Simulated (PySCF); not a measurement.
How PBE and PBE0 compare on the HOMO–LUMO gap of the Kohn–Sham levels of molecules with a metal or metalloid centre.

Values in eV, from PySCF. Where two bases are given, the first is that of PBE. PBE0 is a level with its own limits.

| system | basis | PBE | PBE0 | PBE − PBE0 |
|---|---|---|---|---|
| Sn(SMe)4 singlet | def2-SVP | 2.81 | 4.83 | -2.02 |
| Ge(H)(Br)(Et)2 singlet | def2-SVP | 5.99 | 8.16 | -2.17 |
| Sn(F)(Cl)2(Et) singlet | def2-TZVP | 4.62 | 6.81 | -2.19 |
| Ge(H)(Cl)(Me)2 singlet | def2-TZVP | 6.49 | 8.79 | -2.30 |
| Sn(Cl)(Br)2(NH2) singlet | def2-TZVP | 3.37 | 5.62 | -2.24 |
| Te(Me)(GeH3) singlet | def2-TZVP | 3.43 | 5.25 | -1.82 |
| Ga2(mu-H)2(F)4 singlet | def2-TZVP | 6.88 | 9.54 | -2.66 |
| Si(Me)2(Cl)2 singlet | def2-TZVP | 7.12 | 9.45 | -2.33 |
| In(H)(Cl)(Vi) singlet | def2-TZVP | 4.06 | 6.10 | -2.04 |
| Cd(F)(Et) singlet | def2-TZVP | 5.13 | 7.02 | -1.89 |
| C[SiH2]/C=[CH]/[GeH3] singlet | def2-TZVP | 5.11 | 7.19 | -2.08 |
| Zn(Cl)(NH2) singlet | def2-TZVP | 4.19 | 6.42 | -2.23 |
| [SiH3]CC[Si](Cl)(Cl)Cl singlet | def2-TZVP | 6.21 | 8.45 | -2.24 |
| B(Me)(NH2)(NMe2) singlet | def2-SVP | 5.40 | 7.64 | -2.23 |
| B(F)(OH)(SeH) singlet | def2-TZVP | 5.53 | 7.61 | -2.08 |
| Sn(Cl)2(Br)(NH2) singlet | def2-TZVP | 3.46 | 5.73 | -2.27 |
| Sn(Cl)2(Br)2 singlet | def2-TZVP | 3.41 | 5.53 | -2.13 |
| Mg(F)(SiMe3) singlet | def2-TZVP | 4.30 | 5.97 | -1.67 |
| Al(All)(Me)(OMe) singlet | def2-SVP | 4.26 | 6.22 | -1.95 |
| Si(OH)3(NH2) singlet | def2-TZVP | 5.92 | 8.33 | -2.40 |
| B(Cl)2(Et) singlet | def2-TZVP | 5.32 | 7.68 | -2.36 |
| Pb(I)(SiH3) singlet | def2-TZVP | 1.53 | 3.10 | -1.57 |
| Al(Et)(Vi)(OH) singlet | def2-TZVP | 4.14 | 6.28 | -2.14 |
| Mo(O)2(OH)2 singlet | def2-TZVP | 4.40 | 6.74 | -2.34 |

The mean difference from PBE0 is -2.14 eV (median -2.18) and the mean absolute one 2.14 eV (median 2.18); PBE lies above in 0 and below in 24 of 24 cases. It is closest for Pb(I)(SiH3) singlet (-1.57), Mg(F)(SiMe3) singlet (-1.67), Te(Me)(GeH3) singlet (-1.82) and furthest off for Ga2(mu-H)2(F)4 singlet (-2.66), Si(OH)3(NH2) singlet (-2.40), B(Cl)2(Et) singlet (-2.36).
